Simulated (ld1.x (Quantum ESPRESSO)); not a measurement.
**Transferability test, TM semilocal potential for hafnium (Hf)**

```
Element                 : Hf
Generator               : ld1.x (Quantum ESPRESSO) 7.5
Type                    : norm-conserving Troullier–Martins (semilocal form)
Functional              : PBE
Relativity              : scalar-relativistic
Frozen core             : [Xe]
Valence charge          : 18
Reference configuration : 4f14 5d2 6s1 6p0 (charge +1)
Partial waves           : 6s (bound): rc 2.95 bohr; 5d (bound): rc 2.85 bohr; 4f (bound): rc 0.65 bohr; 6p (bound, empty): rc 3.55 bohr
Local potential         : the p channel
Core correction         : a·sin(br)/r model core inside 0.50 bohr
```

Energies are relative to the spin-unpolarised reference configuration 4f14 5d2 6s1 6p0; without spin polarisation the order of configurations can differ from experiment.

```json
{"valence configuration": "4f14 5d2 6s2 6p0", "charge": "0", "ΔE all-electron (eV)": "-7.976", "error AE − PS (meV)": "-1.5"}
{"valence configuration": "4f14 5d2 6s0 6p0", "charge": "+2", "ΔE all-electron (eV)": "14.180", "error AE − PS (meV)": "-18"}
{"valence configuration": "4f14 5d1 6s0 6p0", "charge": "+3", "ΔE all-electron (eV)": "35.974", "error AE − PS (meV)": "-159"}
{"valence configuration": "4f14 5d2 6s0 6p2", "charge": "0", "ΔE all-electron (eV)": "-0.114", "error AE − PS (meV)": "-15"}
{"valence configuration": "4f14 5d2 6s1.5 6p0", "charge": "+0.5", "ΔE all-electron (eV)": "-4.722", "error AE − PS (meV)": "+0.3"}
{"valence configuration": "4f14 5d2 6s1 6p1", "charge": "0", "ΔE all-electron (eV)": "-4.150", "error AE − PS (meV)": "-1.4"}
{"valence configuration": "4f14 5d1 6s2 6p1", "charge": "0", "ΔE all-electron (eV)": "-6.014", "error AE − PS (meV)": "-81"}
```

A Bessel basis up to 400 Ry misses an occupied level by 0.37 Ry, so cutoffs and ghosts were not judged.

The calculation behind this took 2.2 s on one thread (processor not recorded).
